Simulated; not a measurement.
Reactions of C₃H₉AlSi (`C=[CH][Al]([CH3])[SiH3]`).

Computed with an electronic-structure code on PBE0-D4/def2-TZVP structures; ΔE is electronic, products minus reactants. CCSD(T)/CBS adds triple-zeta CCSD(T) − MP2 to the extrapolated MP2 energy (def2 sets, frozen cores). DFT in def2-TZVPP. def2 core potentials past Kr. For Br, Sn, Te outer-core shells are correlated without core-valence functions, which leaves a few kJ/mol of doubt a bond. Scalar relativity is left out up to krypton. One conformer a species, not always the lowest.

```tsv
reaction	B2PLYP (kcal/mol)	PBE0-D4 (kcal/mol)	CCSD(T)/CBS(def2) (kcal/mol)
`C=[CH][Al]([CH3])[SiH3]` + `N=C(O)F` → `O/C(F)=N/[SiH3]` + `C=[CH][AlH][CH3]`	-11.1	-6.5	-9.6
`C=[CH][Al]([CH3])[SiH3]` + `OC(F)(F)F` → `FC(F)(F)O[SiH3]` + `C=[CH][AlH][CH3]`	-19.2	-13.3	-18.0
`C=[CH][Al]([CH3])[SiH3]` + `OC[TeH]` → `[SiH3]OC[TeH]` + `C=[CH][AlH][CH3]`	-19.0	-13.8	-18.2
`C=[CH][Al]([CH3])[SiH3]` + `[CH3][AlH][TeH]` → `[SiH3][CH2][AlH][TeH]` + `C=[CH][AlH][CH3]`	-0.2	1.7	-0.8
`C=[CH][Al]([CH3])[SiH3]` + `S[SiH2]Cl` → `[SiH3]S[SiH2]Cl` + `C=[CH][AlH][CH3]`	-12.6	-11.1	-13.1
`C=[CH][Al]([CH3])[SiH3]` + `[Br][SnH3]` → `C=[CH][SnH2][Br]` + `[CH3][AlH][SiH3]`	5.8	6.2	4.3
`C=[CH][Al]([CH3])[SiH3]` + `N[SiH](N)O` → `C=C[Si](N)(N)O` + `[CH3][AlH][SiH3]`	1.7	0.8	1.4
`C=[CH][Al]([CH3])[SiH3]` + `OB(O)Br` → `OB(Br)O[SiH3]` + `C=[CH][AlH][CH3]`	-20.5	-15.1	-19.7
```

Largest T1 diagnostic: 0.013, for `O/C(F)=N/[SiH3]`.

Wall-clock times of runs on species here (5 to 14 atoms): PBE0-D4/def2-TZVPP single point (19 runs), 1 to 4.9 s each on 2 to 4 threads, plus one NVIDIA H100 GPU for one of the runs; PBE0-D4/def2-TZVP vibrational analysis (14 runs), 31 s to 2.9 min each on 2 to 4 threads, plus one NVIDIA H100 GPU for one of the runs. They ran on various AMD EPYC and Arm Neoverse processors (where recorded). Some hosts and some GPUs were shared with other jobs. The program was a development build.
